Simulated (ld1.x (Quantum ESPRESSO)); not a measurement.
# BP86 TM dataset for Nd (Z = 60), fully relativistic all-electron reference.

The input file (ld1.x (Quantum ESPRESSO) 7.5):

```
&input
   title='Nd', zed=60., rel=2, dft='BP', iswitch=3,
   config='[Xe] 4f4 5d0 6s2 6p0', rel_dist='average',
   nld=7, rlderiv=3.90, eminld=-5.0, emaxld=5.0, deld=0.02
 /
 &inputp
   pseudotype=2, tm=.true., lloc=2,
   nlcc=.false.,
   file_pseudopw='Nd.UPF', file_wfcaegen='ae.wfc', file_wfcncgen='nc.wfc', file_beta='beta', file_chi='chi'
 /
4
5S  1  0   2.00   0.00  2.00  2.00  0.0
5P  2  1   6.00   0.00  2.40  2.40  0.0
4F  4  3   4.00   0.00  0.95  0.95  0.0
5D  3  2   0.00   0.00  3.60  3.60  0.0
 &test
   configts(1)='4f4 5s2 5p6 5d0 6s2 6p0'
 /
```

Command:

```bash
ld1.x < Nd.in > Nd.out
```

Output (shortened: banner, matrices, multipoles, cross overlaps and the repeated all-electron block are left out):

```
[... start of the log left out ...]
      Wfc   5P  rcut= 2.412  Using Troullier-Martins method

      Wfc   5P  rcut= 2.412  Using Troullier-Martins method

      Wfc   4F  rcut= 0.957  Using Troullier-Martins method

      Wfc   4F  rcut= 0.957  Using Troullier-Martins method

       Warning: n=2, l=0 expected 1 nodes, found 2
       Setting wfc to zero for this iteration
       (This warning will only be printed once per wavefunction)

     ------------------- End of pseudopotential generation -------------------

 state nlj           4           3   2.5000000000000000       not converged
 state nlj           4           3   3.5000000000000000       not converged
     Computing logarithmic derivative in   3.90370

       Warning: n=1, l=0 expected 0 nodes, found 1
       Setting wfc to zero for this iteration
       (This warning will only be printed once per wavefunction)

       Warning: n=2, l=1 expected 0 nodes, found 1
       Setting wfc to zero for this iteration
       (This warning will only be printed once per wavefunction)

       Warning: n=4, l=3 expected 0 nodes, found 1
       Setting wfc to zero for this iteration
       (This warning will only be printed once per wavefunction)

 %%%%%%%%%%%%%%%%%%%%%%%%%%%%%%%%%%%%%%%%%%%%%%%%%%%%%%%%%%%%%%%%%%%%%%%%%%%%%%
     Error in routine run_pseudo (1):
     Errors in PS-KS equation
 %%%%%%%%%%%%%%%%%%%%%%%%%%%%%%%%%%%%%%%%%%%%%%%%%%%%%%%%%%%%%%%%%%%%%%%%%%%%%%

     stopping ...
```

The run stopped because the pseudo-atom solver did not find the valence states with the expected number of nodes, which is the usual sign of a ghost state.

The run took about 0.89 s on one core of a shared server CPU.
